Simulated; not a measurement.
Program: an electronic-structure code.

input.yaml

```yaml
crystal:
  periodic: [false, false, false]
  atoms:
    - { symbol: Si, position_ang: [0.000302, 0.0, 0.000286] }
    - { symbol: F, position_ang: [0.000141, 0.0, 1.648009] }
    - { symbol: F, position_ang: [1.553875, 0.0, -0.548714] }
    - { symbol: F, position_ang: [-0.776359, 1.345368, -0.549041] }
    - { symbol: F, position_ang: [-0.776359, -1.345368, -0.549041] }
basis:
  gaussian: { orbitals: "6-31G" }
hamiltonian:
  xc: pbe0
md:
  timestep: 2.0
  n_steps: 25
  ensemble: nvt_langevin
  temperature: 300.0
  initial_velocities: maxwell_boltzmann
  seed: 138248
  temperature_schedule: [{ n_steps: 500, end_temperature: 100.0 }]
```

Run as:

```bash
$ dft run input.yaml --threads 1 --pin off --max-ram 2048MiB --backend cpu --events-out ev --progress --plain --runs-dir out
```

What does the program answer?

The input was rejected before any iteration.

```
Error: invalid value for `md.temperature_schedule`: takes 500 steps (the sum of its n_steps), more than the run's md.n_steps: 25 — raise that, or shorten the schedule
```

Run time: the PBE0/6-31G dynamics run behind this (5 atoms in its input) lasted 0.12 s of wall time on one thread of AMD EPYC 9R45 (Zen 5). The host was shared, so the time is rough. The program was a development build.
